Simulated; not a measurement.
Effect of the nuclear size on neutral moscovium, [Rn] 5f14 6d10 7s2 7p3. Calculated with a radial shooting solver on a logarithmic mesh with Libxc functionals: Dirac Kohn-Sham, LDA (Slater exchange, Perdew-Wang correlation), spin-unpolarised, spherical densities, finite nucleus; open shells fill j = l - 1/2 first; Fermi nuclear charge, rms radius 6.1 fm. The rms radius is varied about that value; shifts are against it.

| rms radius (fm) | total energy shift (eV) | density at nucleus (e/bohr^3) | 1s1/2 shift (meV) | 2s1/2 shift (meV) | 6s1/2 shift (meV) | 6p1/2 shift (meV) | 7s1/2 shift (meV) | 7p1/2 shift (meV) | 7p3/2 shift (meV) |
|---|---|---|---|---|---|---|---|---|---|
| 4.9317 | -1330 | 5.674e+07 | -464000 | -103000 | -553 | -85.3 | -73.9 | -2.90 | 4.87 |
| 5.7008 | -456 | 4.911e+07 | -160000 | -35300 | -190 | -29.5 | -25.4 | -1.00 | 1.68 |
| 6.1036 | 0 | 4.587e+07 | 0.000 | 0.000 | 0.000 | 0.000 | 0.000 | 0.000 | 0.000 |
| 6.5553 | 512 | 4.272e+07 | 179000 | 39600 | 213 | 33.2 | 28.4 | 1.14 | -1.89 |
| 7.1595 | 1200 | 3.911e+07 | 419000 | 92500 | 497 | 77.9 | 66.2 | 2.67 | -4.44 |

Slopes of the eigenvalues against <r^2> in GHz/fm^2, as finite differences over the two radii next to the reference (eigenvalue slopes, not the field-shift constants of lines): 1s1/2 7820000, 2s1/2 1730000, 6s1/2 9300, 6p1/2 1450, 7s1/2 1240, 7p1/2 49.4, 7p3/2 -82.5.

Cost: 5 timed runs behind this took 0.23 s of wall time each, on one thread (processor not recorded).
